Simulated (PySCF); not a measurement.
Isomers of C3H7NSSi2. The calculation used PySCF, TDDFT CAM-B3LYP/def2-SVPD, vertical, gas phase, core orbitals frozen in the response. Geometries: GFN2-xTB; one conformer of each isolated species. Triplets are in the Tamm–Dancoff approximation.

A. `C1[SiH2]SC[Si@H]1C#N`
B. `N#C[C@@]1([SiH3])C[Si@H]1S`
C. `N#C[C@@]1([SiH3])C[Si@@H]1S`
D. `N#C[C@@H]1[SiH2]CS[SiH2]1`

Lowest singlet levels (six at most, fewer where fewer were computed) with oscillator strengths:

1. 223 nm (f 0.084); 215 nm (f 0.024); 197 nm (f 0.010); 194 nm (f 0.022); 188 nm (f 0.036); 182 nm (f 0.012); T1 4.77 eV
2. 229 nm (f 0.003); 210 nm (f 0.013); 197 nm (f 0.022); 190 nm (f 0.010); 181 nm (f 0.038); 178 nm (f 0.000); T1 4.95 eV
3. 235 nm (f 0.001); 207 nm (f 0.014); 196 nm (f 0.008); 184 nm (f 0.009); 179 nm (f 0.008); 178 nm (f 0.021); T1 4.79 eV
4. 211 nm (f 0.025); 205 nm (f 0.068); 198 nm (f 0.126); 195 nm (f 0.036); 192 nm (f 0.025); 190 nm (f 0.007); T1 4.79 eV

Question: Match each spectrum to its molecule.

Answer: 1 = B, 2 = A, 3 = D, 4 = C.
- A: S1 at 5.42 eV, HOMO→LUMO (43%), HOMO→LUMO+2 (27%), HOMO→LUMO+1 (9%); Löwdin shares by element: HOMO sulfur 68%, carbon 12% or more, silicon 9% or more; LUMO silicon 20% or more, carbon 18% or more, nitrogen 16%, sulfur 12% (atoms not listed hold the other 34%); HOMO -8.42 and LUMO 0.20 eV.
- B: S1 at 5.56 eV, HOMO→LUMO (68%), HOMO→LUMO+1 (16%); Löwdin shares by element: HOMO carbon 32% or more, sulfur 26%, silicon 16% or more (atoms not listed hold the other 25%); LUMO silicon 35% or more, sulfur 19%, hydrogen 12% or more, carbon 9% or more (atoms not listed hold the other 25%); HOMO -8.45 and LUMO 0.19 eV.
- C: S1 at 5.89 eV, HOMO-1→LUMO (52%), HOMO→LUMO (39%); Löwdin shares by element: HOMO carbon 38% or more, silicon 21% or more, nitrogen 14% (atoms not listed hold the other 27%); LUMO silicon 30% or more, sulfur 23%, carbon 11% or more, hydrogen 10% or more (atoms not listed hold the other 25%); HOMO -8.80 and LUMO 0.07 eV.
- D: S1 at 5.27 eV, HOMO→LUMO (81%); Löwdin shares by element: HOMO sulfur 68%, carbon 11% or more, silicon 9% or more; LUMO sulfur 31%, silicon 28%, carbon 11% or more (atoms not listed hold the other 30%); HOMO -8.53 and LUMO 0.29 eV.
A and B have S1 within 0.15 eV of each other; their strongest listed levels stand at 6.86 eV (f 0.038) and 5.56 eV (f 0.084).
A and D have S1 within 0.15 eV of each other; their strongest listed levels stand at 6.86 eV (f 0.038) and 6.97 eV (f 0.021).

Time and hardware: 4 timed runs behind this (TDDFT CAM-B3LYP/def2-SVPD; inputs of 14 atoms) needed 83 to 94 s of wall time each, on one thread of Arm Neoverse N1. The hosts were shared with other jobs.
